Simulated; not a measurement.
The numbers below are computed, except where a source is named.
Pa IV, configuration [Hg] 5f2 6p5 7s1 (not the ground configuration). Code: a radial shooting solver on a logarithmic mesh with Libxc functionals. Model: scalar-relativistic Kohn-Sham, LDA (Slater exchange, Perdew-Wang correlation), spin-polarised, spherical densities, finite nucleus; open shells are filled with parallel spins first (spin-orbit coupling, left out, can overturn this in heavy ions); Fermi nuclear charge, rms radius 5.6995 fm.

X-ray form factor f0, the Fourier transform of the density (f0(0) = 88):

| sin(theta)/lambda (1/angstrom) | f0 (electrons) |
|---|---|
| 0.05 | 86.946 |
| 0.1 | 84.128 |
| 0.15 | 80.290 |
| 0.2 | 76.088 |
| 0.25 | 71.907 |
| 0.3 | 67.926 |
| 0.4 | 60.811 |
| 0.5 | 54.798 |
| 0.6 | 49.645 |
| 0.8 | 41.265 |
| 1 | 34.881 |
| 1.25 | 28.708 |
| 1.5 | 23.825 |
| 2 | 17.322 |

Timing: the calculation behind this needed 0.43 s of wall time on one thread (processor not recorded).
